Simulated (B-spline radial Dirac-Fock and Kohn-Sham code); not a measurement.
## Dipole and non-dipole photoemission parameters of At 4f7/2

System: neutral astatine, [Xe] 4f14 5d10 6s2 6p5; threshold 210.0 eV (tabulated edge). Calculated with a radial B-spline solver, using Dirac-Hartree-Slater photoionisation with a Latter tail; cross sections with all multipoles, angular parameters from the dipole term and its interference with E2.

```
hν (eV)  σ (kb)      β       γ      δ
    287     867  1.048   0.018  0.004
    300    1190  0.772   0.009  0.005
    375    2500  0.300  -0.009  0.008
    386    2570  0.294  -0.010  0.008
    706    1440  0.658  -0.017  0.027
    800    1110  0.740  -0.009  0.033
    806    1090  0.744  -0.008  0.033
   1090     529  0.904   0.039  0.050
   1210     401  0.946   0.066  0.056
 1253.6       ?      ?       ?      ?
 1486.9     224  1.008   0.139  0.070
   2000    90.9  1.053   0.289  0.095
   2650    36.2  1.053   0.478  0.123
   2660    35.7  1.053   0.481  0.124
   3350    16.1  1.026   0.663  0.154
   3520    13.5  1.018   0.704  0.161
   5020    3.65  0.940   1.011  0.224
   5640    2.34  0.908   1.113  0.249
   6480    1.36  0.868   1.233  0.283
 8047.8   0.572  0.803   1.415  0.346
   9530   0.286  0.750   1.549  0.404
   9750   0.260  0.743   1.567  0.412
  15000  0.0417  0.610   1.865  0.599
```

Problem. Give the values at Mg Kα (1253.6 eV).

Solution. σ = 364 kb, β = 0.959, γ = 0.077, δ = 0.059.
